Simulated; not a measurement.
Results of a calculation; reference values are marked as such.
Kinetic energies: the exact non-interacting value of the Kohn-Sham orbitals and orbital-free approximations, in hartree. Species: Cu11+ [Ar]; Bk4+ [Rn] 5f7; Te4+ [Kr] 4d10 5s2. Code: a radial shooting solver on a logarithmic mesh with Libxc functionals. Model: non-relativistic Kohn-Sham, exchange-only PBE, spin-polarised, spherical densities, point nucleus. Every spin shell is full or empty, so the densities are truly spherical. Functionals are evaluated on that one density, not self-consistently.

| functional | Cu11+ | Bk4+ | Te4+ |
|---|---|---|---|
| exact | 1591.03 | 29095.4 | 6607.79 |
| Thomas-Fermi | 1483.6 | 27838 | 6261.8 |
| TF + vW/9 | 1576.0 | 28910 | 6563.3 |
| TF + vW/5 | 1649.9 | 29768 | 6804.4 |
| LC94 | 1587.8 | 29108 | 6612.3 |
| Perdew 92 | 1576.2 | 28912 | 6563.8 |
| Thakkar | 1581.6 | 28858 | 6569.2 |
| Pearson | 1566.9 | 28872 | 6547.7 |
| LKT | 1989.7 | 33407 | 7858.3 |
| PG1 | 1908.7 | 32451 | 7589.7 |
| DePristo-Kress | 1586.9 | 29041 | 6601.2 |
| Ernzerhof | 1583.7 | 28965 | 6581.3 |

Run times: 3 timed runs behind this needed 0.08 to 0.23 s of wall time each, on one thread (processor not recorded).
